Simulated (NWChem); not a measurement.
System: InH$_{2}$OCl$_{3}$; SMILES of its parts O.[Cl][In]([Cl])[Cl]

Input file for NWChem:

```
start job
memory heap 200 mb stack 900 mb global 1100 mb
geometry units angstroms noautoz
  In    -0.003771     0.091468     0.011668
  Cl     2.102180    -0.924474     0.258174
  Cl    -0.206593     2.399702     0.251255
  Cl    -1.903101    -1.275819     0.238406
  O      0.044711    -0.359295    -2.244741
  H     -0.679760    -0.977606    -2.426523
  H      0.866823    -0.841721    -2.422335
end
basis spherical
  * library def2-svp
end
ecp
  In library def2-ecp
end
dft
  xc rpbe cpbe96
  iterations 150
  mulliken
end
task dft energy
```

Excerpt of the output:

```
             Northwest Computational Chemistry Package (NWChem) 7.3.0
             --------------------------------------------------------

 C1  symmetry detected

                             Geometry "geometry" -> ""
                             -------------------------

 Output coordinates in angstroms (scale by  1.889725989 to convert to a.u.)

  No.       Tag          Charge          X              Y              Z
 ---- ---------------- ---------- -------------- -------------- --------------
    1 In                  49.0000    -0.00055430     0.07253009     0.09131566
    2 Cl                  17.0000     2.02085386    -1.07413590     0.44768501
    3 Cl                  17.0000    -0.02176560     2.40191369     0.09354988
    4 Cl                  17.0000    -1.99967576    -1.11219240     0.44948370
    5 O                    8.0000     0.00271934    -0.60830436    -2.10717771
    6 H                    1.0000    -0.76853962    -1.18352558    -2.22755873
    7 H                    1.0000     0.78393327    -1.16896553    -2.23170266

 Effective nuclear repulsion energy (a.u.)     873.8526152218

 Summary of "ao basis" -> "ao basis" (spherical)
 ------------------------------------------------------------------------------
       Tag                 Description            Shells   Functions and Types
 ---------------- ------------------------------  ------  ---------------------
 In                         def2-svp                10       26   4s4p2d
 Cl                         def2-svp                 8       18   4s3p1d
 O                          def2-svp                 6       14   3s2p1d
 H                          def2-svp                 3        5   2s1p

            General Information
            -------------------
          SCF calculation type: DFT
          Wavefunction type:  closed shell.
          No. of atoms     :     7
          No. of electrons :    82
           Alpha electrons :    41
            Beta electrons :    41
          Charge           :     0
          Spin multiplicity:     1
          Use of symmetry is: off; symmetry adaption is: off
          Maximum number of iterations: 150
          AO basis - number of functions:   104
                     number of shells:    46
          Convergence on energy requested:  1.00D-06
          Convergence on density requested:  1.00D-05
          Convergence on gradient requested:  5.00D-04

              XC Information
              --------------
                          RPBE Exchange Functional  1.000
            Perdew 1991 LDA Correlation Functional  1.000 local
           PerdewBurkeErnz. Correlation Functional  1.000 non-local

             Grid Information
             ----------------
          Grid used for XC integration:  medium
          Radial quadrature: Mura-Knowles
          Angular quadrature: Lebedev.
          Tag              B.-S. Rad. Rad. Pts. Rad. Cut. Ang. Pts.
          ---              ---------- --------- --------- ---------
          In                  1.55      123           9.0       590
          Cl                  1.00       88          11.0       590
          O                   0.60       49          10.0       434
          H                   0.35       45          10.0       434
          Grid pruning is: on
          Number of quadrature shells:   526
          Spatial weights used:  Erf1

      Superposition of Atomic Density Guess
      -------------------------------------

 Sum of atomic energies:       -1671.71057138

      Non-variational initial energy
      ------------------------------

 Total energy =   -1643.498971
 1-e energy   =   -3319.960687
 2-e energy   =    1187.292820
 HOMO         =      -0.436587
 LUMO         =      -0.062453

     ---------------------------------------------
      Total Density - Mulliken Population Analysis
     ---------------------------------------------

    Atom       Charge   Shell Charges
 -----------   ------   -------------------------------------------------------
    1 In  21    19.54   2.59 -0.60  0.58  0.15  3.23  2.76  0.52  0.19  9.71  0.41
    2 Cl  17    17.55   2.00  1.99  1.23  0.73  5.94  2.18  3.47  0.01
    3 Cl  17    17.52   2.00  1.99  1.23  0.72  5.94  2.17  3.45  0.01
    4 Cl  17    17.55   2.00  1.99  1.23  0.73  5.94  2.18  3.47  0.01
    5 O    8     8.52   1.99  1.08  0.60  2.99  1.86  0.00
    6 H    1     0.66   0.52  0.08  0.06
    7 H    1     0.66   0.52  0.08  0.06

   convergence    iter        energy       DeltaE   RMS-Dens  Diis-err
 ---------------- ----- ----------------- --------- --------- ---------
 d= 0,ls=0.0,diis     1  -1646.6482279482 -2.14D+03  2.10D-02  8.05D-01
 d= 0,ls=0.0,diis     2  -1646.5590588431  8.92D-02  1.36D-02  1.29D+00
 d= 0,ls=0.0,diis     3  -1646.7403390193 -1.81D-01  2.65D-03  7.03D-02
 d= 0,ls=0.0,diis     4  -1646.7496827574 -9.34D-03  5.70D-04  3.22D-03
 d= 0,ls=0.0,diis     5  -1646.7498833656 -2.01D-04  2.40D-04  1.11D-03
  Resetting Diis
 d= 0,ls=0.0,diis     6  -1646.7500102005 -1.27D-04  3.94D-05  1.54D-05
 d= 0,ls=0.0,diis     7  -1646.7500115086 -1.31D-06  4.96D-05  3.30D-06
 d= 0,ls=0.0,diis     8  -1646.7500103856  1.12D-06  3.17D-05  1.04D-05
 d= 0,ls=0.0,diis     9  -1646.7500120297 -1.64D-06  1.38D-06  4.00D-08
 d= 0,ls=0.0,diis    10  -1646.7500120334 -3.66D-09  5.51D-07  5.92D-09

         Total DFT energy =    -1646.750012033409
      One electron energy =    -3322.018374095589
           Coulomb energy =     1296.908356935527
    Exchange-Corr. energy =     -110.808890375694
 Nuclear repulsion energy =      489.168895502348

 Numeric. integr. density =       81.999999678597

                       DFT Final Molecular Orbital Analysis
                       ------------------------------------

[...]
```

Level: RPBE/def2-SVP with def2 effective core potentials on In. Coordinates come from a PBE0/def2-SVP optimisation. No frequency run checked for a minimum. def2 effective core potentials on In; no spin-orbit coupling.
